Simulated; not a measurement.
Reactions of CH6BClFNSi, SMILES `BC(F)(Cl)[SiH2]N`.

Gas-phase electronic energies from the program, PBE0-D4/def2-TZVP geometries. CCSD(T)/CBS is the MP2 limit (def2-TZVPP, def2-QZVPP) plus CCSD(T) − MP2 in def2-TZVPP, frozen cores. This one scheme is used for every species. DFT in def2-TZVPP. For Ge outer-core shells are correlated without core-valence functions, which leaves a few kJ/mol of doubt a bond. Scalar relativity is left out up to krypton. One conformer a species, not always the lowest. Close contacts that the SMILES don't draw, and that count in the energies: Cl···B 2.10 Å in `BC(F)(Cl)[SiH2]N`; Cl···B 2.15 Å in `BC(F)Cl`.

| reaction | B2PLYP (eV) | ωB97X-V (eV) |
| --- | --- | --- |
| `BC(F)(Cl)[SiH2]N` + `N[SiH](N)Cl` → `N[SiH2]N[SiH](N)Cl` + `BC(F)Cl` | -0.80 | -0.78 |
| `BC(F)(Cl)[SiH2]N` + `N[SiH](O)Cl` → `N[SiH2]O[SiH](N)Cl` + `BC(F)Cl` | -1.35 | -1.32 |
| `BC(F)(Cl)[SiH2]N` + `[NH2][GeH2][NH2]` → `N[SiH2][NH][GeH2][NH2]` + `BC(F)Cl` | -0.83 | -0.78 |
| `BC(F)(Cl)[SiH2]N` + `SS` → `N[SiH2]SS` + `BC(F)Cl` | -0.77 | -0.73 |
| `BC(F)(Cl)[SiH2]N` + `OCO` → `N[SiH2]OCO` + `BC(F)Cl` | -1.13 | -1.08 |

(1) Give the CCSD(T)/CBS values in the same order. (Estimate.)

Largest T1 diagnostic: 0.013, for `BC(F)(Cl)[SiH2]N`.

## Answers

(1) The program gave: -0.79, -1.33, -0.81, -0.76, -1.07 eV.

Wall-clock times of runs on species here (4 to 14 atoms): PBE0-D4/def2-TZVPP single point (12 runs), 0.65 to 5.5 s each on 2 to 4 threads, plus one NVIDIA H100 GPU for 4 of the runs; PBE0-D4/def2-TZVP vibrational analysis (6 runs), 11 s to 2.7 min each on 2 threads. They ran on various AMD EPYC and Arm Neoverse processors (where recorded). Some hosts and some GPUs were shared, so the times are rough. The program was a development build.
